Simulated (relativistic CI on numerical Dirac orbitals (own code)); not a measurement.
Computed by Dirac-Coulomb-Breit CI, KLI orbitals optimised for each configuration, a model potential for QED, unscaled Slater integrals (own radial code, finite nucleus).

The strongest absorption lines from the ground level of an ion, among the configurations computed and to levels below about 28400 eV (vacuum wavelength in Å, gf): 0.5647 (0.69), 0.5774 (1.2), 0.5776 (1.3), 0.5776 (0.6), 0.6074 (0.57), 0.7419 (1.5), 0.7445 (2.1), 0.7446 (2.7).

Problem. Which ion is it?
A. Rf95+
B. Th81+
C. Rg102+
D. Bk88+

Solution. D. Bk88+ has 9 electrons and the ground level 2s2 2p5 2P°_3/2; the strongest line goes to 2s2 2p4 3d 2D_5/2. The pattern of lines fixes the number of electrons, and along that sequence the line energies rise steadily with the charge (about as its square where n changes within one kind of shell, about linearly where n is kept but much faster in heavy ions where fine structure, which grows about as Z⁴, sets the gap, and irregularly where shells cross), which fixes Z. Configurations outside the model, such as inner-shell arrays, can give stronger lines. At this charge energies of transitions that change n are usually good to better than 1 %, and those within a shell (Δn = 0) to a few per cent.

LS names give the leading component of a level, which can be under half, so a name can repeat, a term be missing and a line seem to break the LS rules.

Time and hardware: the calculation behind this took 1 s (wall time) on one thread (processor not recorded).
